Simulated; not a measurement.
PBE against B3LYP (VWN5) for diboron tetrachloride (SMILES ClB(Cl)B(Cl)Cl), multiplicity 1. Each level is taken at its own relaxed geometries (where no basis is named, def2-TZVP; DFT functionals carry a dispersion term only where D3 is named).

The structure compared is the lowest at B3LYP (VWN5) among those that both levels reach and that pass the checks made (modes over 15 cm⁻¹, clear bonding, no singlet with degenerate open orbitals and, where defined, T1 under 0.022 for singlets or 0.03 for open shells and <S²> within 0.1 of the pure value). Its geometry at B3LYP (VWN5):

```xyz
6

Cl    -1.6788    -1.1897     1.0168
B     -0.8377    -0.0784    -0.0453
Cl    -1.7518     0.8686    -1.2023
B      0.8377     0.0785     0.0452
Cl     1.8739    -0.9398    -0.9346
Cl     1.5567     1.2610     1.1202
```
Charge 0, spin multiplicity 1.

```csv
quantity,PBE,B3LYP (VWN5),PBE − B3LYP (VWN5)
mean B–B bond (Å),1.687,1.685,+0.001
mean Cl–B bond (Å),1.753,1.752,+0.001
highest mode (cm⁻¹),1116,1133,-17
harmonic zero-point energy (kcal/mol),8.05,8.20,-0.15
```

The ab initio and DFT runs are restricted. Only some starts were tried; other isomers or loose complexes may lie lower. Modes are matched by rank, not by symmetry. 

B3LYP (VWN5) is itself an approximate functional, so these are differences between two approximations. Differences are taken before rounding.
Bonds are judged by distance (1.2 times the sum of covalent radii, 1.32 for bridging hydrogen, 1.5 where pieces are held stiffly; atoms across a flat four-ring of two O, N, S or halogen bridges, and doubly bridged s-block atoms, are not joined).
